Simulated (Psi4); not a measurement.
Intended: I3Zr (SMILES [I][Zr]([I])[I]), doublet, at a GFN2-xTB geometry (such geometries of metal compounds can be far from the true shape) (the multiplicity is a formal guess) (all electrons, no relativity), Psi4 with MN15/3-21G.

The Psi4 input:
```
memory 2 GB

molecule mol {
0 2
  Zr   -0.368387    0.352513    0.734126
  I    -1.910941   -1.656243   -0.437396
  I     0.065797    2.210465   -1.302178
  I     2.123172   -0.820269    1.185517

set basis 3-21g
set reference uks
set scf_type pk

energy('mn15')
print_variables()
```

What the program printed (banner, timings and long lists left out):

```
Traceback (most recent call last):
  File "psi4", line 375, in <module>

  File "<string>", line 15
SyntaxError: '{' was never closed

!--------------------------------!
!                                !
!  '{' was never closed          !
!                                !
!--------------------------------!
```

Q: Diagnose this run.

A: The molecule block isn't closed. The program stops before any SCF cycle: `SyntaxError: '{' was never closed`. Mend: close it with }.
```diff
+}
```
The mended run converges to -24197.43990 Eh.
